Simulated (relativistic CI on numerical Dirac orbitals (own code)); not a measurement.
## Forbidden lines of Bh X

These numbers are calculated, not measured: Dirac-Coulomb-Breit CI, KLI orbitals optimised for each configuration, QED by a radiative potential, unscaled Slater integrals (own radial code, finite nucleus).

Configuration list (outside the closed core [Xe] 4f14): 5d10 5f12 6s2 6p6, 5d10 5f13 6s2 6p5, 5d10 5f12 6s2 6p5 6d, 5d10 5f11 6s2 6p6 6d, 5d10 5f13 6s 6p6, 5d10 5f12 6s 6p6 6d, 5d10 5f11 6s2 6p6 7s, 5d10 5f12 6s2 6p5 7s, 5d10 5f11 6s2 6p6 5g, 5d10 5f12 6s2 6p5 6g, 5d10 5f12 6s 6p6 6f, 5d9 5f13 6s2 6p6, 5d10 5f11 6s2 6p6 7d, 5d10 5f11 6s2 6p6 8s, 5d10 5f12 6s2 6p5 8s, 5d10 5f13 6p6 6d, 5d10 5f13 6p6 7s, 5d10 5f14 6p6, 5d10 5f14 6p5 6d. Double excitations out of closed p, d and f shells are left out; levels of such configurations are missing from the list, as are those of other unlisted configurations, and high levels can miss mixing partners.

| λ vac (nm) | Lower | Upper | Type | A (s⁻¹) | log gf |
| --- | --- | --- | --- | --- | --- |
| 35.425 | 5d10 5f13 6s2 6p5 3F_4 [1] | 5d10 5f13 6s2 6p5 3G_4 [23] | E2 | 4.30e+04 | -5.14 |
| 35.425 | 5d10 5f13 6s2 6p5 3F_4 [1] | 5d10 5f13 6s2 6p5 3G_4 [23] | M1 | 9.09e+04 | -4.81 |
| 35.547 | 5d10 5f13 6s2 6p5 1F_3 [2] | 5d10 5f13 6s2 6p5 3G_4 [23] | M1 | 3.10e+04 | -5.28 |
| 35.547 | 5d10 5f13 6s2 6p5 1F_3 [2] | 5d10 5f13 6s2 6p5 3G_4 [23] | E2 | 4.50e+04 | -5.12 |
| 35.937 | 5d10 5f13 6s2 6p5 3G_5 [3] | 5d10 5f13 6s2 6p5 3G_4 [23] | E2 | 2.72e+04 | -5.32 |
| 35.937 | 5d10 5f13 6s2 6p5 3G_5 [3] | 5d10 5f13 6s2 6p5 3G_4 [23] | M1 | 1.91e+05 | -4.48 |
| 36.138 | 5d10 5f13 6s2 6p5 3F_4 [1] | 5d10 5f13 6s2 6p5 3D_3 [22] | E2 | 4.27e+04 | -5.23 |
| 36.138 | 5d10 5f13 6s2 6p5 3F_4 [1] | 5d10 5f13 6s2 6p5 3D_3 [22] | M1 | 8.08e+04 | -4.96 |
| 36.266 | 5d10 5f13 6s2 6p5 1F_3 [2] | 5d10 5f13 6s2 6p5 3D_3 [22] | E2 | 1.76e+04 | -5.61 |
| 36.266 | 5d10 5f13 6s2 6p5 1F_3 [2] | 5d10 5f13 6s2 6p5 3D_3 [22] | M1 | 1.17e+05 | -4.79 |
| 36.610 | 5d10 5f13 6s2 6p5 3F_3 [5] | 5d10 5f13 6s2 6p5 3G_3 [24] | E2 | 4.25e+04 | -5.22 |
| 36.610 | 5d10 5f13 6s2 6p5 3F_3 [5] | 5d10 5f13 6s2 6p5 3G_3 [24] | M1 | 8.38e+04 | -4.93 |
| 36.671 | 5d10 5f13 6s2 6p5 3G_5 [3] | 5d10 5f13 6s2 6p5 3D_3 [22] | E2 | 8.50e+04 | -4.92 |
| 37.656 | 5d10 5f13 6s2 6p5 3F_2 [6] | 5d10 5f13 6s2 6p5 3G_3 [24] | M1 | 2.32e+04 | -5.46 |
| 37.656 | 5d10 5f13 6s2 6p5 3F_2 [6] | 5d10 5f13 6s2 6p5 3G_3 [24] | E2 | 3.51e+04 | -5.28 |
| 38.007 | 5d10 5f13 6s2 6p5 1D_2 [4] | 5d10 5f13 6s2 6p5 3G_4 [23] | E2 | 3.25e+04 | -5.20 |
| 38.501 | 5d10 5f13 6s2 6p5 3G_4 [7] | 5d10 5f13 6s2 6p5 3G_3 [24] | E2 | 2.27e+04 | -5.45 |
| 38.501 | 5d10 5f13 6s2 6p5 3G_4 [7] | 5d10 5f13 6s2 6p5 3G_3 [24] | M1 | 1.66e+05 | -4.59 |
| 38.830 | 5d10 5f13 6s2 6p5 1D_2 [4] | 5d10 5f13 6s2 6p5 3D_3 [22] | M1 | 1.03e+05 | -4.79 |
| 255.24 | 5d10 5f13 6s2 6p5 3G_5 [3] | 5d10 5f13 6s2 6p5 3G_4 [7] | M1 | 7.26e+02 | -5.20 |

Terms are leading LS components. Brackets give the number of a level in order of energy, since labels repeat. The list gives strong lines, with weight on those to low levels, among the lowest 400 of 3944 levels, so that lines to higher ones, which can be the strongest, are missing. Levels whose partners in the same complex of configurations lie outside the list can be far off, and so can their lines. Rates are taken at the computed energies, electric ones in the length gauge.

At this charge transitions that keep the count of f electrons are usually good to a few per cent. Terms inside the open d or f shell come out 10 to 20 % too wide with unscaled integrals. Levels and lines within the n = 5 or 6 shells can be off by up to 10 % or somewhat more, and those that change n by about 2 %, since core polarisation is missing. Levels that differ in their count of f electrons can be misplaced by several ten thousand cm⁻¹, since the correlation energy of f electrons is missing or only estimated; rates across such gaps can be off by orders of magnitude. The computed lowest level isn't the tabulated ground level, which NIST ASD gives as 5f12 3H6; for such ions that label comes from theory and may be the wrong one.

LS names give the leading component of a level, which can be under half, so a name can repeat, a term be missing and a line seem to break the LS rules.

Run time: the run behind this took 6.2 s (wall time) on one thread of Arm Neoverse V1. The host was shared with other jobs, which can slow a run.
